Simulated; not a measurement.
All-electron atom: Hg III in [Xe] 4f14 5d10.

Method: Dirac Kohn-Sham, PBEsol, spin-unpolarised, spherical densities, finite nucleus; Fermi nuclear charge, rms radius 5.4648 fm; computed with a radial shooting solver on a logarithmic mesh with Libxc functionals.

Energy parts (Ry):
total: -39301.7601
kinetic: 45302.5781
electron-nucleus: -99025.7614
Hartree: 15156.8460
exchange-correlation: -735.4229

Orbitals (lengths in bohr, moments of r in powers of bohr; <r^-3> diverges for s and p1/2; r(max) is where P^2 peaks):
| orbital | occ. | eigenvalue (Ry) | <r^2> | <r^-3> | r(max) | <1/r> |
|---|---|---|---|---|---|---|
| 1s1/2 | 2 | -6099.395 | 0.0003812 | - | 0.01023 | 97.47 |
| 2s1/2 | 2 | -1081.386 | 0.005744 | - | 0.05939 | 24.01 |
| 2p1/2 | 2 | -1038.029 | 0.004055 | - | 0.04362 | 23.98 |
| 2p3/2 | 4 | -894.9629 | 0.005241 | 21430 | 0.05111 | 19.41 |
| 3s1/2 | 2 | -257.6501 | 0.03728 | - | 0.1671 | 8.811 |
| 3p1/2 | 2 | -238.0269 | 0.03393 | - | 0.1558 | 8.727 |
| 3p3/2 | 4 | -206.3421 | 0.04033 | 5007 | 0.1710 | 7.535 |
| 3d3/2 | 4 | -173.6885 | 0.03087 | 876.1 | 0.1330 | 7.435 |
| 3d5/2 | 6 | -166.8965 | 0.03261 | 722.9 | 0.1372 | 7.165 |
| 4s1/2 | 2 | -57.71529 | 0.1801 | - | 0.3763 | 3.734 |
| 4p1/2 | 2 | -49.28896 | 0.1833 | - | 0.3742 | 3.626 |
| 4p3/2 | 4 | -41.63116 | 0.2156 | 1214 | 0.4054 | 3.211 |
| 4d3/2 | 4 | -27.81970 | 0.2265 | 191.2 | 0.3976 | 3.011 |
| 4d5/2 | 6 | -26.39174 | 0.2379 | 154.1 | 0.4072 | 2.916 |
| 5s1/2 | 2 | -10.07348 | 0.9144 | - | 0.8286 | 1.524 |
| 4f5/2 | 6 | -8.61258 | 0.2774 | 32.70 | 0.3641 | 2.553 |
| 4f7/2 | 8 | -8.30435 | 0.2853 | 31.04 | 0.3687 | 2.516 |
| 5p1/2 | 2 | -7.28958 | 1.068 | - | 0.8731 | 1.398 |
| 5p3/2 | 4 | -5.94379 | 1.292 | 209.1 | 0.9527 | 1.244 |
| 5d3/2 | 4 | -2.20334 | 2.327 | 19.62 | 1.141 | 0.9314 |
| 5d5/2 | 6 | -2.06160 | 2.509 | 15.25 | 1.178 | 0.8947 |

The highest occupied level is 5d5/2 at -28.050 eV. Summed over all electrons, <r^2> = 42.03 bohr^2, which gives a Langevin (diamagnetic) susceptibility term of -33.3 x 10^-6 cm^3/mol. The density falls to 0.001 e/bohr^3 at r = 3.45 bohr. The electron density at the nucleus is 2.32e+06 e/bohr^3. For comparison, the ionisation energy in NIST's Atomic Spectra Database is 34.49 eV (measured). In exact Kohn-Sham theory the highest level is minus the ionisation energy, but local and semilocal functionals leave it too shallow, through self-interaction and a potential that decays too fast; potentials with the right tail come closer.

The calculation behind this took 0.17 s on one thread (processor not recorded).
